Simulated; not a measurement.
Two isomers of C2H7FOSi: A = `C[SiH](O)CF`, B = `CC[SiH](O)F`.

Computed with an electronic-structure code on PBE0-D4/def2-TZVP structures; ΔE is electronic, products minus reactants. CBS: MP2 limit from def2 TZ/QZ plus the TZ coupled-cluster correction, frozen cores. Functionals use def2-TZVPP. B3LYP here is the variant with VWN-RPA as its local correlation; programs differ in this. One conformer a species, not always the lowest.

Question: Which isomer does CCSD(T)/CBS put lower? Give the gap. (An estimate is asked.)

Answer: the program gave: B, by 217.0 kJ/mol.

Question: Give E(B) − E(A) in kJ/mol with B2PLYP, PBE-D4, PBE0-D4, CCSD(T)/def2-SVP, MP2/def2-TZVPP, B3LYP, HF/def2-TZVPP. (Estimate.)

Answer: The calculation gave: B2PLYP -213.1, PBE-D4 -197.6, PBE0-D4 -205.4, CCSD(T)/def2-SVP -208.7, MP2/def2-TZVPP -224.8, B3LYP -205.7, HF/def2-TZVPP -217.9. None reverses the order clearly.

Question: Does the order hold for the free energy at 298.15 K (harmonic terms from PBE0-D4)? (Estimate.)

Answer: the program gave: Yes: G(B) − G(A) = -209.7 kJ/mol, for one conformer each. Modes under 60 cm⁻¹, often nearly free rotors, make the harmonic entropy too high.

Largest T1 diagnostic: 0.011.

From r2SCAN to r2SCAN0 (25 % exact exchange), in def2-TZVPP and without D4, E(B) − E(A) moves by −5.1 kJ/mol. At CCSD(T), def2-SVP lies +8.3 kJ/mol from the extrapolated value and def2-TZVPP +1.7 kJ/mol.

Wall times of runs on species here (12 atoms): PBE-D4/def2-TZVPP single point (2 runs), 2.8 to 2.9 s each; CCSD(T)/def2-SVP single point (2 runs), 5.5 to 6 s each; PBE0-D4/def2-TZVP relaxation (2 runs), 27 to 34 s each; CCSD(T)/def2-TZVPP single point (2 runs), 2.1 to 3.8 min each. They ran on 4 threads of Arm Neoverse V1 or Intel Xeon Platinum 8259CL. The hosts were shared, so the times are rough. The program was a development build.
